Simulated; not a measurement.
Values are calculated unless marked as measured or tabulated.
All-electron atom: Sg+ in [Rn] 5f14 6d3 7s2.

Code: a radial shooting solver on a logarithmic mesh with Libxc functionals. Model: scalar-relativistic Kohn-Sham, r2SCAN, spin-polarised, spherical densities, finite nucleus; open shells are filled with parallel spins first (spin-orbit coupling, left out, can overturn this in heavy ions); meta-GGA in the generalised Kohn-Sham scheme; Fermi nuclear charge, rms radius 5.97 fm (estimated from 0.836 A^(1/3) + 0.57 fm).

Energy parts (hartree):
| part | energy |
|---|---|
| total | -40459.2201 |
| kinetic | 51261.4300 |
| electron-nucleus | -105747.9887 |
| Hartree | 14641.1331 |
| exchange-correlation | -613.7946 |

Orbitals (lengths in bohr, moments of r in powers of bohr; <r^-3> diverges for s and p1/2; r(90%) holds 90 % of the orbital's charge):
orbital  occ.  eigenvalue (hartree)  <r^-3>  r(90%)
1s up       1             -6095.958       -  0.0205
1s down     1             -6095.958       -  0.0205
2s up       1             -1210.148       -  0.0718
2s down     1             -1210.144       -  0.0718
2p up       3             -943.1806   89280  0.0734
2p down     3             -943.1774   89280  0.0734
3s up       1             -319.9352       -   0.174
3s down     1             -319.9351       -   0.174
3p up       3             -247.8768   22980   0.189
3p down     3             -247.8766   22980   0.189
3d up       5             -198.7093    2177   0.179
3d down     5             -198.7075    2177   0.179
4s up       1             -88.85104       -   0.361
4s down     1             -88.84896       -   0.361
4p up       3             -65.42068    6507   0.402
4p down     3             -65.41928    6507   0.402
4d up       5             -46.59498   577.3   0.425
4d down     5             -46.59292   577.3   0.425
4f up       7             -28.34465   134.4   0.421
4f down     7             -28.34255   134.4   0.421
5s up       1             -21.83744       -   0.714
5s down     1             -21.83056       -   0.714
5p up       3             -14.23832    1743   0.822
5p down     3             -14.23312    1742   0.822
5d up       5              -7.57613   133.8   0.957
5d down     5              -7.57231   133.7   0.957
5f up       7              -1.45641   19.73    1.34
5f down     7              -1.44334   19.92    1.32
6s up       1              -3.73685       -    1.54
6s down     1              -3.71093       -    1.53
6p up       3              -1.88349   288.3    1.98
6p down     3              -1.81834   300.5    1.95
6d up       3              -0.47266   10.55    3.23
6d down     0              -0.38201   10.38    3.40
7s up       1              -0.55613       -    3.93
7s down     1              -0.48979       -    4.18

The highest occupied level is 6d up at -12.862 eV. The density falls to 0.001 e/bohr^3 at r = 4.44 bohr.

Time and hardware: the run behind this took 0.33 s of wall time on one thread (processor not recorded).
